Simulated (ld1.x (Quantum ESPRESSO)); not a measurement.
Building the PAW potential for uranium (U) (LDA (PZ), scalar-relativistic).

ld1.x (Quantum ESPRESSO) 7.5 was run on this input:

```
&input
   title='U', zed=92., rel=1, dft='PZ', iswitch=3,
   config='[Rn] 5f3 6d1 7s2 7p0',
   nld=4, rlderiv=4.90, eminld=-6.0, emaxld=5.0, deld=0.02
 /
 &inputp
   pseudotype=3, lpaw=.true., tm=.true., lloc=-2, rcloc=1.95,
   nlcc=.false.,
   which_augfun='BESSEL', rmatch_augfun=1.05,
   file_pseudopw='U.UPF', file_wfcaegen='ae.wfc', file_wfcncgen='nc.wfc', file_beta='beta', file_chi='chi', file_wfcusgen='us.wfc'
 /
8
6S  1  0   2.00   0.00  2.45  2.70  0.0
7S  2  0   2.00   0.00  2.45  2.70  0.0
6P  2  1   6.00   0.00  2.95  3.85  0.0
7P  3  1   0.00   0.00  2.95  3.85  0.0
6D  3  2   1.00   0.00  3.25  4.50  0.0
6D  3  2   0.00   2.40  3.25  4.50  0.0
5F  4  3   3.00   0.00  1.05  1.20  0.0
5F  4  3   0.00   0.20  1.05  1.20  0.0
 &test
   configts(1)='5f3 6s2 6p6 6d1 7s2 7p0'
 /
```

Command:

```bash
ld1.x < U.in > U.out
```

Output (shortened: banner, matrices, multipoles, cross overlaps and the repeated all-electron block are left out):

```
Program LD1 v.7.5
     --------------------------- All-electron run ----------------------------

     U
     scalar relativistic calculation

     atomic number is 92.00
     dft =PZ   lsd =0 sic =0 latt =0  beta=0.20 tr2=1.0E-14
     Exchange-correlation= PZ
                           (   1   1   0   0   0   0   0)
     mesh =1291 r(mesh) =  99.80432 a.u. xmin = -7.00 dx = 0.01250
     1 Ry =  13.60569312 eV, c = 137.03599908

     n l     nl                  e(Ry)          e(Ha)          e(eV)
     1 0     1S 1( 2.00)     -8527.6531     -4263.8266   -116024.6317
     2 0     2S 1( 2.00)     -1594.5441      -797.2720    -21694.8771
     2 1     2P 1( 6.00)     -1324.3371      -662.1685    -18018.5239
     3 0     3S 1( 2.00)      -402.5682      -201.2841     -5477.2188
     3 1     3P 1( 6.00)      -327.6114      -163.8057     -4457.3799
     4 0     4S 1( 2.00)      -102.5234       -51.2617     -1394.9014
     4 1     4P 1( 6.00)       -78.0480       -39.0240     -1061.8976
     3 2     3D 1(10.00)      -262.7191      -131.3596     -3574.4759
     5 0     5S 1( 2.00)       -22.8131       -11.4066      -310.3882
     5 1     5P 1( 6.00)       -15.2266        -7.6133      -207.1690
     4 2     4D 1(10.00)       -53.4810       -26.7405      -727.6463
     6 0     6S 1( 2.00)        -3.5342        -1.7671       -48.0851
     5 2     5D 1(10.00)        -7.2765        -3.6383       -99.0021
     4 3     4F 1(14.00)       -27.4216       -13.7108      -373.0902
     6 1     6P 1( 6.00)        -1.7175        -0.8588       -23.3682
     5 3     5F 1( 3.00)        -0.2561        -0.1281        -3.4846
     6 2     6D 1( 1.00)        -0.1819        -0.0909        -2.4746
     7 0     7S 1( 2.00)        -0.3237        -0.1618        -4.4036
     7 1     7P 1( 0.00)        -0.0900        -0.0450        -1.2248

     final scf error:  9.2E-15 reached in  24 iterations

     Etot =  -55930.221712 Ry,  -27965.110856 Ha, -760969.432908 eV

     Ekin =   65848.613029 Ry,   32924.306515 Ha,  895916.021452 eV
     Encl = -141684.364734 Ry,  -70842.182367 Ha,-1927713.986893 eV
     Eh   =   20821.579736 Ry,   10410.789868 Ha,  283292.024227 eV
     Exc  =    -916.049743 Ry,    -458.024872 Ha,  -12463.491693 eV

     normalization and overlap integrals

     s(1S/1S) =  1.000000  <r> =   0.0136  <r2> =    0.0003  r(max) =   0.0082
     s(2S/2S) =  1.000000  <r> =   0.0573  <r2> =    0.0039  r(max) =   0.0481
     s(2P/2P) =  1.000000  <r> =   0.0534  <r2> =    0.0035  r(max) =   0.0414
     s(3S/3S) =  1.000000  <r> =   0.1479  <r2> =    0.0250  r(max) =   0.1375
     s(3P/3P) =  1.000000  <r> =   0.1522  <r2> =    0.0269  r(max) =   0.1392
     s(4S/4S) =  1.000000  <r> =   0.3203  <r2> =    0.1157  r(max) =   0.3060
     s(4P/4P) =  1.000000  <r> =   0.3452  <r2> =    0.1353  r(max) =   0.3257
     s(3D/3D) =  1.000000  <r> =   0.1384  <r2> =    0.0224  r(max) =   0.1140
     s(5S/5S) =  1.000000  <r> =   0.6664  <r2> =    0.4964  r(max) =   0.6317
     s(5P/5P) =  1.000000  <r> =   0.7511  <r2> =    0.6332  r(max) =   0.7070
     s(4D/4D) =  1.000000  <r> =   0.3582  <r2> =    0.1476  r(max) =   0.3298
     s(6S/6S) =  1.000000  <r> =   1.4689  <r2> =    2.4106  r(max) =   1.3542
     s(5D/5D) =  1.000000  <r> =   0.8834  <r2> =    0.8864  r(max) =   0.8011
     s(4F/4F) =  1.000000  <r> =   0.3547  <r2> =    0.1473  r(max) =   0.2839
     s(6P/6P) =  1.000000  <r> =   1.8206  <r2> =    3.7350  r(max) =   1.6132
     s(5F/5F) =  1.000000  <r> =   1.4990  <r2> =    2.8583  r(max) =   1.0679
     s(6D/6D) =  1.000000  <r> =   3.2675  <r2> =   12.8132  r(max) =   2.4066
     s(7S/7S) =  1.000000  <r> =   4.0290  <r2> =   18.3487  r(max) =   3.4581
     s(7P/7P) =  1.000000  <r> =   5.9685  <r2> =   40.8031  r(max) =   4.9690

     ------------------------ End of All-electron run ------------------------

     --------------------- Generating PAW atomic setup --------------------

      Generating local potential from pseudized AE potential:
      Matching radius rcloc =   1.9500
      Enforcing V''(0)=0 (lloc=-2)

      Local pseudo, rcloc= 1.970 Estimated cut-off energy=     8.24 Ry

      Computing core charge for PAW:

       r > 1.14 : true rho core
       r < 1.14 : rho core = a sin(br)/r    a=  20.79  b=   2.36

      Integrated core pseudo-charge :  12.97
      Wfc-us  6S rcutus= 2.727  Estimated cut-off energy=     7.81 Ry
      Wfc-us  7S rcutus= 2.727  Estimated cut-off energy=    15.84 Ry
      Wfc-us  6P rcutus= 3.870  Estimated cut-off energy=     6.06 Ry
      Wfc-us  7P rcutus= 3.870  Estimated cut-off energy=     4.68 Ry
      Wfc-us  6D rcutus= 4.496  Estimated cut-off energy=     5.81 Ry
      Wfc-us  6D rcutus= 4.496  Estimated cut-off energy=     8.71 Ry
      Wfc-us  5F rcutus= 1.195  Estimated cut-off energy=   107.61 Ry
      Wfc-us  5F rcutus= 1.195  Estimated cut-off energy=   108.66 Ry

     Required augmentation: BESSEL   radius:    1.050000
     Suggested rho cutoff for augmentation: 138.99 Ry

     Estimated PAW energy =-1000.216158 Ryd

     ------------------- End of pseudopotential generation -------------------

     Computing logarithmic derivative in   4.87676

       Warning: n=3, l=1 expected 1 nodes, found 0
       Setting wfc to zero for this iteration
       (This warning will only be printed once per wavefunction)

       Zero norm: self consistency problem; state:  6 (l=  1, j=0.0)
     Computing logarithmic derivative in   4.87676
     Computing the partial wave expansion
     R is outside the sphere for l=    0 j= 0.00
     R is outside the sphere for l=    0 j= 0.00
     R is outside the sphere for l=    1 j= 0.00
     R is outside the sphere for l=    1 j= 0.00
     R is outside the sphere for l=    2 j= 0.00
     R is outside the sphere for l=    2 j= 0.00
     R is outside the sphere for l=    3 j= 0.00
     R is outside the sphere for l=    3 j= 0.00

     ---------------------- Testing the pseudopotential ----------------------

     U
     scalar relativistic calculation

     atomic number is 92.00   valence charge is 14.00
     dft = SLA  PZ   NOGX NOGC   lsd =0 sic =0 latt =0  beta=0.20 tr2=1.0E-14
     mesh =1291 r(mesh) =  99.80432 xmin = -7.00 dx = 0.01250

     n l     nl             e AE (Ry)        e PS (Ry)    De AE-PS (Ry)
     4 3     5F   1( 3.00)       -0.25611       -0.25606       -0.00005
     1 0     6S   1( 2.00)       -3.53419       -3.53419        0.00001
     2 1     6P   1( 6.00)       -1.71753       -1.71725       -0.00029
     3 2     6D   1( 1.00)       -0.18188       -0.18175       -0.00014
     2 0     7S   1( 2.00)       -0.32366       -0.32373        0.00007
     3 1     7P   1( 0.00)       -0.09002       -0.09002        0.00000

     eps = 4.1E-16  iter = 13

     Etot =  -55930.221712 Ry,  -27965.110856 Ha, -760969.432908 eV
     Etotps = -1000.216152 Ry,    -500.108076 Ha,  -13608.634020 eV

     Ekin =     213.240112 Ry,     106.620056 Ha,    2901.279522 eV
     Encl =    -384.854745 Ry,    -192.427372 Ha,   -5236.215554 eV
     Ehrt =      87.448565 Ry,      43.724282 Ha,    1189.798337 eV
     Ecxc =    -916.050084 Ry,    -458.025042 Ha,  -12463.496325 eV

     ---------------------- End of pseudopotential test ----------------------
```

Generation and configuration tests took about 3.8 s on one core of a shared server CPU.

Transferability test of the new file with ld1.x, input:

```
&input
   title='U', zed=92., rel=1, dft='PZ', iswitch=2,
   config='[Rn] 5f3 6d1 7s2 7p0'
 /
 &test
   file_pseudo='U.UPF', nconf=10,
   configts(1)='5f3 6s2 6p6 6d1 7s2 7p0',
   configts(2)='5f3 6s2 6p6 6d1 7s1 7p0',
   configts(3)='5f3 6s2 6p6 6d1 7s0 7p0',
   configts(4)='5f3 6s2 6p6 6d0 7s0 7p0',
   configts(5)='5f3 6s2 6p6 6d1 7s1 7p1',
   configts(6)='5f2 6s2 6p6 6d1 7s2 7p0',
   configts(7)='5f4 6s2 6p6 6d1 7s0 7p0',
   configts(8)='5f3 6s2 6p6 6d2 7s1 7p0',
   configts(9)='5f3 6s2 6p6 6d1 7s2 7p0', lsdts(9)=1,
   configts(10)='5f3 6s2 6p6 6d1 7s1 7p0', lsdts(10)=1
 /
```

```bash
ld1.x < U.test.in > U.test.out
```

Pseudopotential blocks of its output, shortened (energy terms left out; the distinct warnings before each block abridged to one line each):

```
     Warning: n=3, l=1 expected 1 nodes, found 0
     ---------------------- Testing the pseudopotential ----------------------

     n l     nl             e AE (Ry)        e PS (Ry)    De AE-PS (Ry)
     4 3     5F   1( 3.00)       -0.25611       -0.25606       -0.00005
     1 0     6S   1( 2.00)       -3.53419       -3.53419        0.00001
     2 1     6P   1( 6.00)       -1.71753       -1.71725       -0.00029
     3 2     6D   1( 1.00)       -0.18188       -0.18175       -0.00014
     2 0     7S   1( 2.00)       -0.32366       -0.32373        0.00007
     3 1     7P   1( 0.00)       -0.09002       -0.09002        0.00000

     eps = 4.2E-16  iter = 13

     Etot =  -55930.221712 Ry,  -27965.110856 Ha, -760969.432908 eV
     Etotps = -1000.216152 Ry,    -500.108076 Ha,  -13608.634020 eV

     ---------------------- End of pseudopotential test ----------------------

          Warning: n=2, l=1 expected 0 nodes, found 1
     ---------------------- Testing the pseudopotential ----------------------

     n l     nl             e AE (Ry)        e PS (Ry)    De AE-PS (Ry)
     4 3     5F   1( 3.00)       -0.70487       -0.69889       -0.00598  !
     1 0     6S   1( 2.00)       -3.98599       -3.97591       -0.01008  !
     2 1     6P   1( 6.00)       -2.16804       -2.18928        0.02124  !
     3 2     6D   1( 1.00)       -0.59521       -0.60830        0.01309  !
     2 0     7S   1( 1.00)       -0.70344       -0.69411       -0.00932  !
     3 1     7P   1( 0.00)       -0.40347       -0.13021       -0.27326  !

     eps = 5.9E-15  iter = 23

     Etot =  -55929.712268 Ry,  -27964.856134 Ha, -760962.501572 eV
     Etotps =  -999.712695 Ry,    -499.856347 Ha,  -13601.784133 eV
     dEtot_ae =       0.509444 Ry
     dEtot_ps =       0.503457 Ry,   Delta E=       0.005986 Ry

     ---------------------- End of pseudopotential test ----------------------

          Warning: n=1, l=0 expected 0 nodes, found 1
     ---------------------- Testing the pseudopotential ----------------------

     n l     nl             e AE (Ry)        e PS (Ry)    De AE-PS (Ry)
     4 3     5F   1( 3.00)       -1.21828       -1.20803       -0.01025  !
     1 0     6S   1( 2.00)       -4.50409       -4.49344       -0.01065  !
     2 1     6P   1( 6.00)       -2.68168       -2.69468        0.01300  !
     3 2     6D   1( 1.00)       -1.05927       -1.07140        0.01213  !
     2 0     7S   1( 0.00)       -1.11455       -1.11280       -0.00174
     3 1     7P   1( 0.00)       -0.74719       -0.74153       -0.00566  !

     eps = 6.4E-15  iter = 19

     Etot =  -55928.804881 Ry,  -27964.402440 Ha, -760950.155941 eV
     Etotps =  -998.812545 Ry,    -499.406272 Ha,  -13589.536972 eV
     dEtot_ae =       1.416831 Ry
     dEtot_ps =       1.403607 Ry,   Delta E=       0.013224 Ry

     ---------------------- End of pseudopotential test ----------------------

          ---------------------- Testing the pseudopotential ----------------------

     n l     nl             e AE (Ry)        e PS (Ry)    De AE-PS (Ry)
     4 3     5F   1( 3.00)       -1.90795       -1.90855        0.00061
     1 0     6S   1( 2.00)       -5.20349       -5.20363        0.00014
     2 1     6P   1( 6.00)       -3.36152       -3.37271        0.01119  !
     3 2     6D   1( 0.00)       -1.65026       -1.65419        0.00393
     2 0     7S   1( 0.00)       -1.61332       -1.60593       -0.00739  !
     3 1     7P   1( 0.00)       -1.16340       -1.17143        0.00803  !

     eps = 8.8E-15  iter = 20

     Etot =  -55927.455293 Ry,  -27963.727647 Ha, -760931.793873 eV
     Etotps =  -997.453527 Ry,    -498.726763 Ha,  -13571.046593 eV
     dEtot_ae =       2.766418 Ry
     dEtot_ps =       2.762625 Ry,   Delta E=       0.003793 Ry

     ---------------------- End of pseudopotential test ----------------------
```

The test run then stopped with an error in new_paw_hamiltonian: “negative rho”.
